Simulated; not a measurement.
Harmonic frequencies (cm⁻¹) at PBE0-D4/def2-TZVP from the program: 56, 125, 199, 296, 384, 418, 620, 697, 768, 830, 856, 919, 964, 1110, 1320, 1586, 2138, 2204, 2550, 3602, 3693.

Each molecule was computed in one conformer, which needn't be the lowest.

(1) Which molecule is it?
A. `N[SiH2]BF`
B. `B[SiH](N)F`
C. `BN[SiH2]F`
D. `FBN[SiH3]`

## Answers

(1) A.

Wall times of runs on species here: PBE0-D4/def2-TZVP vibrational analysis (4 runs), 58 s to 1.7 min each. They ran on 2 threads of various Arm Neoverse and Intel Xeon processors. Shared hosts; development build.
